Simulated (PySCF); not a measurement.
Structure problem from calculated spectra and properties.

Formula: C7H11NOSi.

| Quantity | Value |
| --- | --- |
| 13C NMR | chemical shifts (computed TMS as zero) by class: 169.6 (1 C), 129.3 (1 C), 116.5 (1 C), 112.4 (1 C), 93.7 (1 C), 26.6 (1 C), -5.1 (1 C) ppm [GIAO PBE0/pcSseg-1] |
| 1H NMR | chemical shifts (computed TMS as zero) by class: 7.15 (1 H), 6.02 (1 H), 5.50 (1 H), 4.52 (2 H), 2.00 (3 H), 0.36 (3 H) ppm [GIAO PBE0/pcSseg-1] |
| NMR, other nuclei | isotropic shieldings of nuclei other than C and H, by class: 109 (1 N), -129 (1 O), 418 (1 Si) ppm [GIAO PBE0/pcSseg-1] |
| Rotational structure | rotational constants A, B, C: 3.087, 0.376, 0.338 GHz [GFN2-xTB] |
| Dipole | 3.31 D [PBE0/pcSseg-1] |

Gas-phase values; electronic properties from PySCF, density fitting. Levels stand in brackets. Isolated species at its GFN2-xTB geometry (one conformer only). NMR values are class means; diastereotopic atoms form classes of their own.

Task: Give a SMILES that accounts for the data.

Result: Numbering: `[CH2:1]=[C:2]([C:3]#[C:4][SiH2:5][CH3:6])[NH:7][C:8]([CH3:9])=[O:10]`. Its formula, C7H11NOSi, gives 4 degrees of unsaturation: 0 rings and 4 π bonds in the structure found. 7 carbons fall into 7 classes; from least to most shielded: amide carbonyl carbon [C8] (169.6 ppm), vinylic carbon bearing nitrogen [C2] (129.3 ppm), terminal =CH2 carbon [C1] (116.5 ppm), alkyne carbon [C3] (112.4 ppm), alkyne carbon [C4] (93.7 ppm), methyl carbon next to a carbonyl [C9] (26.6 ppm), Si-methyl carbon [C6] (-5.1 ppm). Hydrogen classes from least to most shielded: 1 H on a terminal =CH2 carbon, C1 (7.15 ppm), 1 H on an amide nitrogen, N7 (6.02 ppm), 1 H on a terminal =CH2 carbon, C1 (5.50 ppm), 2 H on an SiH2 silicon, Si5 (4.52 ppm), 3 H on a methyl carbon next to a carbonyl, C9 (2.00 ppm), 3 H on an Si-methyl carbon, C6 (0.36 ppm). The other shieldings belong to: 109 ppm, amide nitrogen [N7]; -129 ppm, amide oxygen [O10]; 418 ppm, SiH2 silicon [Si5]. The optimised geometry has point group Cs and is an asymmetric top. Structure: `C=C(C#C[SiH2]C)NC(C)=O`. Computed isomers that give other values at the same levels: `C=C1C[C@](C#N)(OCC)[SiH2]1` (13C chemical shifts (computed TMS as zero) by class: 149.0 (1 C), 140.3 (1 C), 124.9 (1 C), 67.9 (1 C), 65.6 (1 C), 51.8 (1 C), 17.9 (1 C) ppm); `CCC1=CC(NC=O)=C[SiH2]1` (13C chemical shifts (computed TMS as zero) by class: 163.0 (1 C), 160.2 (1 C), 158.6 (1 C), 143.1 (1 C), 97.1 (1 C), 31.8 (1 C), 13.7 (1 C) ppm); `C=CC(C=C)[C@@H](C#N)O[SiH3]` (13C chemical shifts (computed TMS as zero) by class: 144.1 (1 C), 143.8 (1 C), 126.6 (1 C), 124.9 (1 C), 122.7 (1 C), 69.5 (1 C), 60.3 (1 C) ppm). The assignments are read from this structure; whether some other isomer fits the data as well wasn't checked.

The values belong to the conformer `[CH2:1]=[C:2]([C:3]#[C:4][SiH2:5][CH3:6])[NH:7][C:8]([CH3:9])=[O:10]`: C1–C2–N7–C8 0°, C2–N7–C8–C9 180°.

Timing: 4 timed runs behind this (PBE0/pcSseg-1 NMR shielding; inputs of 21 atoms) took 61 s to 2.1 min of wall time each, on one thread of Arm Neoverse N1 or Arm Neoverse V2. The hosts were shared with other jobs, which can slow a run.
